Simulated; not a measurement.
Reactions of FH$_{5}$O$_{3}$Si$_{2}$ (`O[Si](O)(F)O[SiH3]`).

Calculated with an electronic-structure code (gas phase, PBE0-D4/def2-TZVP geometries, no zero-point term in ΔE). CCSD(T)/CBS adds triple-zeta CCSD(T) − MP2 to the extrapolated MP2 energy (def2 sets, frozen cores). This one scheme is used for every species, atoms too. No spin–orbit coupling; open shells (•) take unrestricted orbitals. For Br, Ge, Sc outer-core shells are correlated without core-valence functions, so the limit isn't a true one: a few kJ/mol of doubt a bond, and 10 to 20 or more in all where bonds break to atoms. Scalar relativity is left out up to krypton. Each species was taken in one conformer, which may not be the lowest.

(1) Order these by ΔE at CCSD(T)/CBS, lowest first. (Estimate.)
A. `O[Si](O)(F)O[SiH3]` + `C[SiH2]C(F)Br` → `O[Si](F)(Br)O[SiH3]` + `C[SiH2]C(O)F`
B. `O[Si](O)(F)O[SiH3]` + `[OH][GeH]([F])[SH]` → `[OH][GeH]([F])[S][SiH3]` + `O[Si](O)(O)F`
C. `O[Si](O)(F)O[SiH3]` + H• → `O[Si](O)(F)O[SiH2]`• + H₂
D. `O[Si](O)(F)O[SiH3]` + `[NH2][Sc]([O][SiH3])[O][SiH3]` → `O[Si](F)(O[SiH3])O[SiH3]` + `[NH2][Sc]([OH])[O][SiH3]`
E. `O[Si](O)(F)O[SiH3]` + `[OH][Al]([OH])[SH]` → `[OH][Al]([SH])[O][SiH3]` + `O[Si](O)(O)F`
F. `O[Si](O)(F)O[SiH3]` + `[OH]`• → `O[Si](O)(F)O[SiH2]`• + H₂O
G. `O[Si](O)(F)O[SiH3]` + `BN[SiH3]` → `BN([SiH3])[SiH3]` + `O[Si](O)(O)F`

Largest T1 diagnostic: 0.015, for `[NH2][Sc]([OH])[O][SiH3]`.

Answers

(1) F (-114.8 kJ/mol), C (-45.9 kJ/mol), E (-6.0 kJ/mol), D (+9.3 kJ/mol), A (+33.5 kJ/mol), B (+41.8 kJ/mol), G (+64.1 kJ/mol).

Wall times of runs on species here (2 to 14 atoms): PBE0-D4/def2-TZVP relaxation (18 runs), 0.15 s to 6.1 min each on 2 to 4 threads, plus one NVIDIA H100 GPU for 6 of the runs; PBE0-D4/def2-TZVP vibrational analysis (11 runs), 0.15 s to 3.5 min each on 2 to 4 threads, plus one NVIDIA H100 GPU for 2 of the runs. They ran on various AMD EPYC and Arm Neoverse processors (where recorded). Some hosts and some GPUs were shared, so the times are rough. The program was a development build.
